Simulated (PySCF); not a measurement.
H₅O₄Si, SMILES O[Si](O)(O)[OH2+], charge +1. Atoms are numbered in the order given.

```xyz
10

O      0.4280    -0.3394     1.5929
Si     0.1979    -0.0566     0.0314
O      0.0566    -1.2809    -1.0047
O      0.9002     1.3023    -0.4578
O     -1.5678     0.4011    -0.1502
H      0.2523    -1.1743     2.0420
H      0.7797    -1.7200    -1.4669
H      1.5944     1.7486     0.0421
H     -1.8626     1.3228    -0.0451
H     -2.0704    -0.0492    -0.8537
```
Charge +1, spin multiplicity 1.

Geometry optimised at PBE0-D3(BJ)/def2-SVP. The isomer is the one that the SMILES or the coordinates give; other isomers of the formula were not compared. One conformer was computed; it need not be the lowest.

All values below come from PySCF with PBE/def2-TZVP.

ESP charges are fitted to the potential on shells at 1.4 to 2.0 van der Waals radii. Atomic charges (e):

| atom | ESP fit | Löwdin | IAO | Mulliken | meta-Löwdin |
|---|---|---|---|---|---|
| O1 | -0.59 | 0.00 | -0.75 | -0.39 | -0.69 |
| Si2 | 0.95 | -0.24 | 1.70 | 0.70 | 1.59 |
| O3 | -0.61 | -0.02 | -0.77 | -0.44 | -0.71 |
| O4 | -0.62 | -0.01 | -0.76 | -0.41 | -0.70 |
| O5 | -0.58 | 0.15 | -0.56 | -0.38 | -0.51 |
| H6 | 0.47 | 0.21 | 0.41 | 0.36 | 0.39 |
| H7 | 0.48 | 0.21 | 0.42 | 0.37 | 0.40 |
| H8 | 0.49 | 0.22 | 0.42 | 0.37 | 0.40 |
| H9 | 0.51 | 0.24 | 0.44 | 0.41 | 0.42 |
| H10 | 0.50 | 0.24 | 0.44 | 0.41 | 0.42 |

Computed Mayer and Wiberg (Löwdin basis) orders of the bonds:
```
bond    Mayer  Wiberg
------  -----  ------
O1–Si2   1.42    1.83
Si2–O3   1.35    1.79
Si2–O4   1.40    1.81
Si2–O5   0.68    1.00
O1–H6    0.84    0.99
O3–H7    0.84    0.99
O4–H8    0.84    0.98
O5–H9    0.82    0.97
O5–H10   0.82    0.96
```
